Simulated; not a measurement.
All-electron atom: Cm4+ in [Rn] 5f6.

All-electron calculation, scalar-relativistic Kohn-Sham, BP86, spin-polarised, spherical densities, finite nucleus; open shells are filled with parallel spins first (spin-orbit coupling, left out, can overturn this in heavy ions); Fermi nuclear charge, rms radius 5.8153 fm. Program: a radial shooting solver on a logarithmic mesh with Libxc functionals.

Energy parts (eV):
total: -848983.34
kinetic: 1015905.66
electron-nucleus: -2160954.72
Hartree: 309984.23
exchange-correlation: -13918.51

Orbitals (lengths in bohr, moments of r in powers of bohr; <r^-3> diverges for s and p1/2):
orbital,occ.,eigenvalue (eV),<r^-3>
1s down,1,-128755.8,-
1s up,1,-128755.8,-
2s up,1,-24512.91,-
2s down,1,-24512.88,-
2p up,3,-20069.20,57060
2p down,3,-20069.18,57060
3s up,1,-6308.373,-
3s down,1,-6307.610,-
3p up,3,-5086.758,14070
3p down,3,-5085.956,14080
3d up,5,-4092.112,1502
3d down,5,-4091.482,1502
4s up,1,-1680.531,-
4s down,1,-1680.044,-
4p up,3,-1281.922,3786
4p down,3,-1281.518,3785
4d up,5,-903.7170,371.5
4d down,5,-903.2675,371.4
4f up,7,-511.9147,84.57
4f down,7,-511.1905,84.56
5s up,1,-415.5873,-
5s down,1,-413.1895,-
5p up,3,-289.8217,939.2
5p down,3,-286.7133,948.2
5d up,5,-163.3361,76.83
5d down,5,-159.6330,77.66
6s up,1,-96.2120,-
6s down,1,-92.8737,-
6p up,3,-64.3754,168.8
6p down,3,-61.9256,160.4
5f up,6,-47.7177,9.387
5f down,0,-44.0365,9.210

The highest occupied level is 5f up at -47.718 eV. The spin density at the nucleus is -18.78 e/bohr^3 (1s 0.07, 2s -2.90, 3s -21.60, 4s 20.64, 5s -81.98, 6s 66.99).

Timing: the calculation behind this needed 0.42 s (wall time) on one thread (processor not recorded).
